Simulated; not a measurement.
One change: `[CH3][Ga]([SH])[SH]` becomes `[CH3][Ga]([SH])[CH2]F`.

PBE0-D4/def2-TZVP geometries, multiplicity 1. Each molecule was computed in one conformer, which needn't be the lowest.

Scalar relativity is left out up to krypton.

```json
{"property": "HOMO energy (PBE0/def2-TZVPP) / eV", "`[CH3][Ga]([SH])[SH]`": "-7.37"}
{"property": "HOMO–LUMO gap (PBE/def2-TZVPP) / eV", "`[CH3][Ga]([SH])[SH]`": "4.69"}
{"property": "HOMO energy (B3LYP/def2-TZVPP) / eV", "`[CH3][Ga]([SH])[SH]`": "-7.10"}
{"property": "HOMO–LUMO gap (B3LYP/def2-TZVPP) / eV", "`[CH3][Ga]([SH])[SH]`": "6.16"}
{"property": "size of the dipole moment (B3LYP/def2-TZVPP) / D", "`[CH3][Ga]([SH])[SH]`": "1.84"}
{"property": "LUMO energy (ωB97M-V/def2-TZVPP) / eV", "`[CH3][Ga]([SH])[SH]`": "1.00"}
```

Task: Give the same properties after the change, and the shifts. (An estimate is asked.)

Result: The calculation gave: 
```json
{"property": "HOMO energy (PBE0/def2-TZVPP) / eV", "`[CH3][Ga]([SH])[CH2]F`": "-7.58", "shift": "-0.21"}
{"property": "HOMO–LUMO gap (PBE/def2-TZVPP) / eV", "`[CH3][Ga]([SH])[CH2]F`": "4.73", "shift": "0.04"}
{"property": "HOMO energy (B3LYP/def2-TZVPP) / eV", "`[CH3][Ga]([SH])[CH2]F`": "-7.33", "shift": "-0.23"}
{"property": "HOMO–LUMO gap (B3LYP/def2-TZVPP) / eV", "`[CH3][Ga]([SH])[CH2]F`": "6.20", "shift": "0.04"}
{"property": "size of the dipole moment (B3LYP/def2-TZVPP) / D", "`[CH3][Ga]([SH])[CH2]F`": "1.07", "shift": "-0.77"}
{"property": "LUMO energy (ωB97M-V/def2-TZVPP) / eV", "`[CH3][Ga]([SH])[CH2]F`": "0.81", "shift": "-0.19"}
```

With PBE0 the HOMO falls by 0.21 eV and the LUMO falls by 0.15 eV, so the gap widens by about 0.06 eV. PBE moves the HOMO by -0.22 eV and ωB97M-V by -0.27 eV. Dipoles are sizes alone; their direction can turn.

Positive LUMOs are unbound, so they and the gaps depend on the basis.

B3LYP here is the variant with VWN-RPA as its local correlation; programs differ in this.

Wall-clock times of runs on species here (9 to 11 atoms): PBE0-D4/def2-TZVPP single point (2 runs), 3.4 to 3.7 s each; B97M-V/def2-TZVPP single point, 7.5 s; wB97M-V/def2-TZVPP single point (2 runs), 11 to 14 s each; PBE0-D4/def2-TZVP relaxation (2 runs), 32 to 58 s each; PBE0-D4/def2-TZVP vibrational analysis, 2.2 min. They ran on 4 threads of Arm Neoverse V2 or Intel Xeon Platinum 8175M. The hosts were shared, so the times are rough. The program was a development build.
